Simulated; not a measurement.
A set of 12 reactions (hydrogenolysis), with CCSD(T)/CBS values in kJ/mol:

| reaction | ΔE |
| --- | --- |
| `O=CB(O)[SiH3]` + H₂ → `OB[SiH3]` + `C=O` | -9.6 |
| `NC#CF` + H₂ → `C#CN` + H–F | -182.0 |
| `[CH3][SnH]([F])[CH2]Cl` + H₂ → `[CH3][SnH2][F]` + `CCl` | -31.0 |
| `[OH][Ge]([OH])([F])[Cl]` + H₂ → `[OH][GeH]([OH])[F]` + HCl | 47.0 |
| `N[CH2][GeH2][SiH3]` + H₂ → `[SiH3][GeH3]` + CH₃NH₂ | -39.2 |
| `FC(F)([SiH3])Cl` + H₂ → `FC(F)Cl` + SiH₄ | -45.1 |
| `CC(C)O[SiH](F)Cl` + H₂ → `CC(C)O[SiH2]Cl` + H–F | 135.4 |
| `C[CH]([AlH2])OC=O` + H₂ → `[AlH3]` + `CCOC=O` | -37.5 |
| `[F][Al]([Br])[Br]` + H₂ → `[F][AlH][Br]` + HBr | 135.1 |
| `BC1(F)C=C1` + H₂ → `FC1C=C1` + BH₃ | 3.1 |
| `BCCBC` + H₂ → `CBC` + `BC` | -76.6 |
| `CC1=CCCCC1` + H₂ → `C1=CCCCC1` + CH₄ | -53.4 |

Isolated molecules relaxed with PBE0-D4/def2-TZVP; ΔE leaves out vibrations. CCSD(T)/CBS adds triple-zeta CCSD(T) − MP2 to the extrapolated MP2 energy (def2 sets, frozen cores). This one scheme is used for every species. Functionals use def2-TZVPP. B3LYP here is the variant with VWN-RPA as its local correlation; programs differ in this. Elements past krypton have def2 core potentials. For Br, Ge, Sn outer-core shells are correlated without core-valence functions, which leaves a few kJ/mol of doubt a bond. Scalar relativity is left out up to krypton. One conformer a species, not always the lowest. Close contacts that the SMILES don't draw, and that count in the energies: O···Al 2.06 Å in `C[CH]([AlH2])OC=O`.

Task: Give the mean, mean absolute and largest difference (level minus CCSD(T)/CBS, kJ/mol) for: ωB97M-V, PBE, r2SCAN, PBE0, B3LYP, HF/def2-TZVPP, MP2/def2-TZVPP, SCS-MP2/def2-TZVPP, CCSD/def2-TZVPP, HF/def2-QZVPP, MP2/def2-QZVPP, HF/CBS(def2), MP2/CBS(def2), CCSD/CBS(def2). (Estimate.)

Result: The calculation gave: 
```tsv
level	mean	mean absolute	largest
ωB97M-V	0.0	3.8	14.7
PBE	-1.4	7.2	26.6
r2SCAN	2.6	5.9	18.2
PBE0	-5.9	8.7	16.8
B3LYP	-9.1	12.2	-20.0
HF/def2-TZVPP	-23.1	23.4	-40.0
MP2/def2-TZVPP	2.6	3.3	7.5
SCS-MP2/def2-TZVPP	-2.4	3.6	-7.8
CCSD/def2-TZVPP	-6.9	7.3	-12.5
HF/def2-QZVPP	-23.1	23.7	-39.4
MP2/def2-QZVPP	3.8	4.5	7.8
HF/CBS(def2)	-23.1	23.7	-39.3
MP2/CBS(def2)	4.7	5.8	10.5
CCSD/CBS(def2)	-4.8	4.8	-7.3
```

The largest T1 diagnostic in the set is 0.016, for `O=CB(O)[SiH3]` (customary mark 0.02).

CCSD(T)/CBS is a level of theory with its own doubt, and the functionals carry their triple-zeta basis error, so these figures describe this set and don't rank the functionals.

Wall-clock times of runs on species here (2 to 19 atoms): PBE0-D4/def2-TZVPP single point (36 runs), 0.05 to 14 s each on 2 to 4 threads, plus one NVIDIA H100 GPU for 4 of the runs; CCSD(T)/def2-QZVPP single point (12 runs), 0.15 s to 2.9 min each on 2 threads, plus one NVIDIA H100 GPU for one of the runs; MP2/def2-QZVPP single point (24 runs), 2.8 to 42 s each on 2 to 4 threads, plus one NVIDIA H100 GPU for 6 of the runs; PBE0-D4/def2-TZVP vibrational analysis (27 runs), 0.15 s to 3.6 min each on 2 to 4 threads, plus one NVIDIA H100 GPU for one of the runs. They ran on various AMD EPYC, Arm Neoverse and Intel Xeon processors (where recorded). Some hosts and some GPUs were shared with other jobs. The program was a development build.
